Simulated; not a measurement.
Results of a calculation; reference values are marked as such.
Tl3+, configuration [Xe] 4f14 5d10. Level of theory: scalar-relativistic Kohn-Sham, B86b exchange with PBE correlation, spin-unpolarised, spherical densities, finite nucleus; Fermi nuclear charge, rms radius 5.4759 fm (a radial shooting solver on a logarithmic mesh with Libxc functionals).

Normalised radial functions P(r) = r R(r), r in bohr:

```
   r/bohr * 5p, o 6p (the largest magnitude, 1.13, reaches the edge; | marks zero, & curves that meet)
0.0007234                             &
 0.001141                             &
 0.001786                             &
 0.002819                             &
 0.004447                             o*
  0.00696                             |&
  0.01098                             |o *
  0.01733                             | o  *
  0.02734                             | o    *
  0.04279                             | o    *
  0.06751                             o*
   0.1065                    *     o  |
   0.1667                      *    o |
    0.263                             |   o      *
    0.415                             |  o      *
   0.6547          *           o      |
    1.025  *                     o    |
    1.617                  *          |         o
    2.551                            *|                o
    3.993                             *        o
      6.3                             *o
```

5p: eigenvalue -105.49 eV, 3 radial nodes at r = 0.0704, 0.203, 0.495 bohr, <r> = 1.01 bohr, 90 % of the charge inside 1.45 bohr. 6p (empty): eigenvalue -24.507 eV, 4 radial nodes at r = 0.0703, 0.202, 0.482, 1.21 bohr, <r> = 2.68 bohr, 90 % of the charge inside 3.85 bohr.

Time and hardware: the run behind this took 0.14 s on one thread (processor not recorded).
